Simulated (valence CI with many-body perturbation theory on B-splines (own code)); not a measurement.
**Level structure of Rg LXXIX**

Calculated by configuration interaction combined with many-body perturbation theory (CI+MBPT): five valence electrons over a frozen Dirac-Fock core [Ar] 3d10, radial functions for each j: 11 s, 11 p, 10 d, 8 f, 5 g, 2 h, with the one-electron correlation potential Σ1, the two-electron term Σ2, the three-electron term Σ3, Breit, model QED; selected CI, second order for the rest, scaled by the run's own slope (own B-spline code, finite nucleus).

The last digits are not significant, and no measured levels were compared; by estimate large intervals hold to a few tenths of a per cent, small ones and those within an open d or f shell to about a per cent. Among the levels kept, up to 2300 cm⁻¹ of a level comes from second order outside the variational space, and about a tenth of that is noise between levels of different J, which matters for small intervals. The start configuration was taken from a lighter ion of the sequence.

Levels 46 to 90 of 180, with energies above the lowest level, (4s^2 4p1/2^2 4p3/2) J=3/2. "Leading %" is the weight of the configuration and term that name the level; weights of strongly mixed levels are sums over their largest components and can fall short. In the jj column 3d3/2^4 stands for four electrons in 3d with j = 3/2. Lifetimes count E1, E2, E3, M1 and M2 decay at the calculated energies, and are blank where another channel may lead or the interval is too uncertain; long ones can be off by a factor of two.

```csv
No.,Configuration,Term,J,E (× 10³ cm⁻¹),Leading %,Lifetime,g,Leading jj
46,4s2 4p 4d2,2D°,5/2,13315,21,374 fs,1.027,4s^2 4p1/2 4d3/2 4d5/2 (86 %)
47,4s2 4p 4d2,2H°,9/2,13319,43,2.11 ps,0.990,4s^2 4p1/2 4d3/2 4d5/2 (74 %)
48,4s2 4p 4d2,4D°,3/2,13362,40,368 fs,1.123,4s^2 4p1/2 4d3/2 4d5/2 (94 %)
49,4s2 4p 4d2,4P°,1/2,13385,49,395 fs,1.772,4s^2 4p1/2 4d3/2 4d5/2 (99 %)
50,4s2 4p2 4f,2G°,7/2,13504,47,329 fs,0.936,4s^2 4p1/2 4p3/2 4f5/2 (84 %)
51,4s2 4p2 4f,4G°,5/2,13504,40,387 fs,0.917,4s^2 4p1/2 4p3/2 4f5/2 (84 %)
52,4s2 4p2 4f,2F°,7/2,13521,17,37.0 fs,1.076,4s^2 4p1/2 4p3/2 4f5/2 (52 %)
53,4s2 4p2 4f,4F°,3/2,13524,70,476 fs,0.564,4s^2 4p1/2 4p3/2 4f5/2 (96 %)
54,4s2 4p2 4f,2F°,5/2,13543,36,46.5 fs,1.015,4s^2 4p1/2 4p3/2 4f5/2 (61 %)
55,4s 4p2 4d2,4F,3/2,13614,44,3.71 ps,0.507,4s 4p1/2^2 4d3/2^2 (99 %)
56,4s2 4p2 4f,2D°,3/2,13632,40,66.2 fs,1.012,4s^2 4p1/2 4p3/2 4f5/2 (72 %)
57,4s2 4p2 4f,2H°,9/2,13649,40,277 fs,1.009,4s^2 4p1/2 4p3/2 4f5/2 (72 %)
58,4s2 4p2 4f,2F°,5/2,13675,20,28.7 fs,1.089,4s^2 4p1/2 4d3/2 4d5/2 (54 %)
59,4s2 4p2 4f,2P°,1/2,13680,64,631 fs,0.429,4s^2 4p1/2 4p3/2 4f5/2 (99 %)
60,4s2 4p 4d2,2P°,3/2,13688,20,23.9 fs,1.248,4s^2 4p1/2 4d3/2 4d5/2 (70 %)
61,4s 4p2 4d2,4F,5/2,13695,22,3.18 ps,1.039,4s 4p1/2^2 4d3/2^2 (99 %)
62,4s2 4p 4d2,2F°,7/2,13759,19,37.9 fs,1.120,4s^2 4p1/2 4d3/2 4d5/2 (46 %)
63,4s 4p2 4d2,4P,1/2,13801,42,3.09 ps,2.117,4s 4p1/2^2 4d3/2^2 (99 %)
64,4s2 4p2 4f,4F°,9/2,13939,45,1.03 ps,1.224,4s^2 4p1/2 4p3/2 4f7/2 (98 %)
65,4s2 4p2 4f,2G°,7/2,13959,41,389 fs,1.127,4s^2 4p1/2 4p3/2 4f7/2 (89 %)
66,4s2 4p2 4f,2D°,5/2,13969,46,1.12 ps,1.193,4s^2 4p1/2 4p3/2 4f7/2 (98 %)
67,4s2 4p2 4f,2H°,11/2,13998,65,1.23 ps,1.140,4s^2 4p1/2 4p3/2 4f7/2 (100 %)
68,4s2 4p2 4f,2F°,7/2,14001,72,1.06 ps,1.140,4s^2 4p1/2 4p3/2 4f7/2 (95 %)
69,4s2 4p2 4f,2G°,9/2,14013,69,1.30 ps,1.110,4s^2 4p1/2 4p3/2 4f7/2 (93 %)
70,4s2 4p2 4f,2F°,5/2,14088,49,737 fs,0.983,4s^2 4p1/2 4p3/2 4f7/2 (97 %)
71,4s2 4p2 4f,2P°,3/2,14105,54,1.01 ps,1.117,4s^2 4p1/2 4p3/2 4f7/2 (97 %)
72,4s2 4p3,2P°,3/2,14528,50,11.0 ps,1.312,4s^2 4p3/2^3 (98 %)
73,4s2 4p 4d2,4D°,7/2,14807,38,193 fs,1.235,4s^2 4p1/2 4d5/2^2 (95 %)
74,4s2 4p 4d2,2G°,9/2,14832,36,226 fs,1.119,4s^2 4p1/2 4d5/2^2 (97 %)
75,4s2 4p 4d2,2P°,3/2,14846,29,209 fs,1.297,4s^2 4p1/2 4d5/2^2 (97 %)
76,4s2 4p 4d2,2F°,5/2,14861,39,228 fs,1.079,4s^2 4p1/2 4d5/2^2 (98 %)
77,4s2 4p 4d2,2P°,1/2,14979,69,220 fs,0.646,4s^2 4p1/2 4d5/2^2 (99 %)
78,4s 4p2 4d2,4F,7/2,14980,22,861 fs,1.163,4s 4p1/2^2 4d3/2 4d5/2 (83 %)
79,4s 4p2 4d2,4F,5/2,15004,21,604 fs,1.173,4s 4p1/2^2 4d3/2 4d5/2 (86 %)
80,4s 4p2 4d2,2G,9/2,15024,17,2.19 ps,1.144,4s 4p1/2^2 4d3/2 4d5/2 (68 %)
81,4s 4p2 4d2,4P,3/2,15050,27,487 fs,1.498,4s 4p1/2^2 4d3/2 4d5/2 (95 %)
82,4s 4p2 4d2,2G,7/2,15105,15,297 fs,0.965,4s 4p1/2^2 4d3/2 4d5/2 (77 %)
83,4s 4p2 4d2,2F,5/2,15142,24,316 fs,1.078,4s 4p1/2^2 4d3/2 4d5/2 (88 %)
84,4s 4p3 4f,4D,3/2,15156,10,474 fs,1.042,4s 4p1/2^2 4d3/2 4d5/2 (55 %)
85,4s 4p3 4f,4F,5/2,15194,20,361 fs,1.035,4s 4p1/2^2 4p3/2 4f5/2 (82 %)
86,4s 4p3 4f,4F,7/2,15194,18,289 fs,1.126,4s 4p1/2^2 4p3/2 4f5/2 (82 %)
87,4s 4p3 4f,4D,1/2,15222,58,530 fs,-0.012,4s 4p1/2^2 4p3/2 4f5/2 (98 %)
88,4s 4p2 4d2,2P,1/2,15236,33,414 fs,1.263,4s 4p1/2^2 4d3/2 4d5/2 (97 %)
89,4s 4p3 4f,4D,3/2,15240,21,400 fs,1.006,4s 4p1/2^2 4p3/2 4f5/2 (55 %)
90,4s 4p3 4f,4G,9/2,15318,18,276 fs,1.171,4s 4p1/2^2 4p3/2 4f5/2 (64 %)
```

Where two levels of one J and parity lie close, their mixing, g and order are uncertain.

Time and hardware: a run of the calculation behind this needed 4.9 min on one thread of Arm Neoverse V2. The host was shared, so the time is rough.
